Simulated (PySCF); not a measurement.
The multiplicity is imposed and other spin states were not computed.

B3LYP has the VWN-RPA correlation part, as in Gaussian. 

Cartesian coordinates (Å):
```xyz
15

Cd     1.0168    -0.1487    -0.1937
O      0.8506    -1.3870    -1.7165
C     -0.2705    -1.3877    -2.5553
H     -1.2225    -1.6271    -2.0345
H     -0.1326    -2.1660    -3.3308
H     -0.4292    -0.4296    -3.0955
N      1.1454     1.1267     1.3437
C      2.0382     2.2595     1.2688
C      0.9761     0.6472     2.6954
H      1.6514     3.0970     1.8881
H      3.0710     2.0523     1.6329
H      2.1220     2.6380     0.2364
H      1.9193     0.3038     3.1800
H      0.5687     1.4534     3.3424
H      0.2593    -0.1897     2.7384
```
Charge 0, multiplicity 1.

Predict the charge on the central atom (Mulliken), HOMO and HOMO–LUMO gap from B3LYP-D3(BJ)/def2-TZVP // r2SCAN-D4/def2-SVP (PySCF).


```
Quantity                                 Result
-------------------------------------  --------
charge on the central atom (Mulliken)    0.74 e
HOMO                                   -5.66 eV
HOMO–LUMO gap                           4.35 eV
```
